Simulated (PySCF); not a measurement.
Compound: C₆H₈NP.
SMILES with atom numbers: `[CH3:1][c:2]1[cH:3][n:4][p:5][c:6]([CH3:7])[cH:8]1` (hydrogens: H9, H10, H11 on C1; H12 on C3; H13, H14, H15 on C7; H16 on C8)

A GFN2-xTB structure was refined with PySCF 2.14.0, PBE0-D3(BJ)/def2-SVP geometry optimisation, gas phase. Its GFN2-xTB values:

```json
{"coordinate": "C1–C2", "GFN2-xTB": "1.497 Å"}
{"coordinate": "C1–H9", "GFN2-xTB": "1.088 Å"}
{"coordinate": "C2–C3", "GFN2-xTB": "1.390 Å"}
{"coordinate": "C2–C8", "GFN2-xTB": "1.394 Å"}
{"coordinate": "C3–N4", "GFN2-xTB": "1.313 Å"}
{"coordinate": "C3–H12", "GFN2-xTB": "1.087 Å"}
{"coordinate": "N4–P5", "GFN2-xTB": "1.611 Å"}
{"coordinate": "P5–C6", "GFN2-xTB": "1.761 Å"}
{"coordinate": "C6–C7", "GFN2-xTB": "1.500 Å"}
{"coordinate": "C6–C8", "GFN2-xTB": "1.383 Å"}
{"coordinate": "C7–H13", "GFN2-xTB": "1.087 Å"}
{"coordinate": "C8–H16", "GFN2-xTB": "1.086 Å"}
{"coordinate": "C1–C2–C3", "GFN2-xTB": "120.1°"}
{"coordinate": "C1–C2–C8", "GFN2-xTB": "120.1°"}
{"coordinate": "C2–C8–C6", "GFN2-xTB": "124.4°"}
{"coordinate": "C3–N4–P5", "GFN2-xTB": "125.9°"}
{"coordinate": "N4–P5–C6", "GFN2-xTB": "103.5°"}
{"coordinate": "P5–C6–C7", "GFN2-xTB": "119.7°"}
{"coordinate": "P5–C6–C8", "GFN2-xTB": "120.4°"}
{"coordinate": "C7–C6–C8", "GFN2-xTB": "119.9°"}
```

Q: How do these coordinates change at the PBE0-D3(BJ)/def2-SVP level?

A: 
```json
{"coordinate": "N4–P5", "PBE0-D3(BJ)/def2-SVP (Å or °)": "1.650", "change": "+0.039"}
{"coordinate": "C2–C3", "PBE0-D3(BJ)/def2-SVP (Å or °)": "1.409", "change": "+0.019"}
{"coordinate": "C6–C8", "PBE0-D3(BJ)/def2-SVP (Å or °)": "1.399", "change": "+0.016"}
{"coordinate": "C3–H12", "PBE0-D3(BJ)/def2-SVP (Å or °)": "1.102", "change": "+0.015"}
{"coordinate": "P5–C6", "PBE0-D3(BJ)/def2-SVP (Å or °)": "1.746", "change": "-0.015"}
{"coordinate": "C7–H13", "PBE0-D3(BJ)/def2-SVP (Å or °)": "1.101", "change": "+0.014"}
{"coordinate": "C8–H16", "PBE0-D3(BJ)/def2-SVP (Å or °)": "1.099", "change": "+0.013"}
{"coordinate": "C1–H9", "PBE0-D3(BJ)/def2-SVP (Å or °)": "1.100", "change": "+0.012"}
{"coordinate": "C3–N4", "PBE0-D3(BJ)/def2-SVP (Å or °)": "1.316", "change": "+0.003"}
{"coordinate": "C1–C2", "PBE0-D3(BJ)/def2-SVP (Å or °)": "1.500", "change": "+0.003"}
{"coordinate": "C6–C7", "PBE0-D3(BJ)/def2-SVP (Å or °)": "1.502", "change": "+0.002"}
{"coordinate": "C2–C8", "PBE0-D3(BJ)/def2-SVP (Å or °)": "1.396", "change": "+0.002"}
{"coordinate": "C3–N4–P5", "PBE0-D3(BJ)/def2-SVP (Å or °)": "125.1", "change": "-0.8"}
{"coordinate": "C1–C2–C8", "PBE0-D3(BJ)/def2-SVP (Å or °)": "120.6", "change": "+0.5"}
{"coordinate": "P5–C6–C7", "PBE0-D3(BJ)/def2-SVP (Å or °)": "119.3", "change": "-0.4"}
{"coordinate": "C2–C8–C6", "PBE0-D3(BJ)/def2-SVP (Å or °)": "124.7", "change": "+0.3"}
{"coordinate": "C1–C2–C3", "PBE0-D3(BJ)/def2-SVP (Å or °)": "119.8", "change": "-0.3"}
{"coordinate": "N4–P5–C6", "PBE0-D3(BJ)/def2-SVP (Å or °)": "103.8", "change": "+0.3"}
{"coordinate": "C7–C6–C8", "PBE0-D3(BJ)/def2-SVP (Å or °)": "120.1", "change": "+0.2"}
{"coordinate": "P5–C6–C8", "PBE0-D3(BJ)/def2-SVP (Å or °)": "120.6", "change": "+0.2"}
```

The energy falls by 1.6 kcal/mol over 9 energy and gradient evaluations, the largest force component goes from 0.0232 to 3.0e-04 Eh/bohr, and the atoms move by 0.118 Å rms after alignment. The bond that changes most is N4–P5 (ends: pyridine-type nitrogen; phosphorus bonded to C and N), which lengthens by 0.039 Å. Bonds longer at the end by more than 0.005 Å: 11 of 16; shorter: 1. Among the dihedrals that turn most is P5–C6–C7–H14, from 133° to 117°. Rotational constants go from 2784, 1587, 1024 to 2775, 1560, 1011 MHz.

The run used 156 basis functions and 63 SCF cycles in all.

PBE0-D3(BJ)/def2-SVP frequencies: not computed here.

Cost: the PBE0-D3(BJ)/def2-SVP geometry optimisation behind this (16 atoms in its input) took 84 s of wall time on one thread of Intel Xeon Platinum 8375C, with a peak memory of 0.63 GiB. The host was shared with other jobs.
